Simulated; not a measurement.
Results of a calculation; reference values are marked as such.
Te III, 50 electrons, occupied as [Kr] 4d10 5s2 5p2. Code: a radial shooting solver on a logarithmic mesh with Libxc functionals. Model: scalar-relativistic Kohn-Sham, LDA (Slater exchange, Perdew-Wang correlation), spin-unpolarised, spherical densities, finite nucleus; Fermi nuclear charge, rms radius 4.7423 fm.

Normalised radial functions P(r) = r R(r), r in bohr:

r              4s       4d
0.002273   0.1226   0.0000
0.002604   0.1364   0.0000
0.003007   0.1523   0.0001
0.003473   0.1694   0.0001
0.004011   0.1876   0.0001
0.004632   0.2066   0.0002
0.005307   0.2250   0.0003
0.006129   0.2446   0.0004
0.007078   0.2636   0.0007
0.008175   0.2811   0.0010
0.009365   0.2951   0.0014
0.01082    0.3061   0.0021
0.01249    0.3112   0.0031
0.01443    0.3085   0.0046
0.01666    0.2957   0.0067
0.01909    0.2722   0.0096
0.02204    0.2331   0.0140
0.02546    0.1776   0.0202
0.0294     0.1046   0.0290
0.03368    0.0201   0.0404
0.0389    -0.0834   0.0568
0.04493   -0.1958   0.0789
0.05189   -0.3085   0.1081
0.05992   -0.4088   0.1457
0.06865   -0.4783   0.1901
0.07928   -0.5087   0.2468
0.09156   -0.4787   0.3128
0.1057    -0.3771   0.3856
0.1211    -0.2139   0.4562
0.1399     0.0181   0.5254
0.1616     0.2819   0.5780
0.1866     0.5319   0.6009
0.2155     0.7119   0.5798
0.2469     0.7688   0.5084
0.2852     0.6729   0.3712
0.3293     0.4095   0.1711
0.3803     0.0113  -0.0804
0.4357    -0.4254  -0.3444
0.5032    -0.8636  -0.6214
0.5812    -1.1884  -0.8603
0.6712    -1.3393  -1.0286
0.7751    -1.3046  -1.1057
0.8881    -1.1346  -1.0919
1.026     -0.8737  -0.9984
1.184     -0.5995  -0.8479
1.368     -0.3655  -0.6697
1.567     -0.2041  -0.5007
1.81      -0.0965  -0.3410
2.09      -0.0392  -0.2134
2.414     -0.0135  -0.1214
2.788     -0.0038  -0.0620
3.194     -0.0010  -0.0294
3.689     -0.0002  -0.0116
4.26      0.0000  -0.0039
4.92      0.0000  -0.0011
5.637     0.0000  -0.0003
6.51      0.0000  0.0000
7.518     0.0000  0.0000

4s: eigenvalue -183.48 eV, 3 radial nodes at r = 0.0347, 0.138, 0.382 bohr, <r> = 0.764 bohr, 90 % of the charge inside 1.10 bohr. 4d: eigenvalue -61.089 eV, 1 radial node at r = 0.364 bohr, <r> = 0.969 bohr, 90 % of the charge inside 1.49 bohr.

Timing: the run behind this took 0.08 s of wall time on one thread (processor not recorded).
